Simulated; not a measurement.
Results of a calculation; reference values are marked as such.
Initial-state core-level shifts of the rutherfordium ion Rf+ when its valence configuration changes from [Rn] 5f14 6d1 7s2. Code: a radial shooting solver on a logarithmic mesh with Libxc functionals. Model: scalar-relativistic Kohn-Sham, r2SCAN, spin-polarised, spherical densities, finite nucleus; open shells are filled with parallel spins first (spin-orbit coupling, left out, can overturn this in heavy ions); meta-GGA in the generalised Kohn-Sham scheme; Fermi nuclear charge, rms radius 5.95 fm (estimated from 0.836 A^(1/3) + 0.57 fm). Shifts are changes of the shell-averaged eigenvalues in eV (positive: less bound); the change of the density at the nucleus, which sets a Mossbauer isomer shift, is in e/bohr^3, on a base of 1.95e+07.

valence                    2p       4s       4d       6p  density at nucleus
5f13 6d2 7s2           -6.944   -7.317   -7.289   -3.102                +401
5f12 6d3 7s2          -13.990  -14.764  -14.700   -5.976                +802
5f10 6d5 7s2          -28.521  -30.161  -29.997  -11.286               +1611
5f13 6d3 7s1           -5.021   -5.420   -5.390   -1.386                -247
5f13 6d1 7s2 7p1      -10.685  -11.021  -10.996   -6.535                +530
5f14 6d2 7s1           +1.669   +1.648   +1.651   +1.510                -605
5f12.5 6d3 7s1.5       -9.461  -10.047  -10.001   -3.686                +254
5f14 6d0.5 7s2 7p0.5   -1.781   -1.766   -1.768   -1.670                 +51
5f14 6d1.5 7s1.5       +0.809   +0.797   +0.799   +0.732                -316

Cost: 10 timed runs behind this took 0.29 to 0.37 s of wall time each (median 0.34 s), on one thread (processor not recorded).
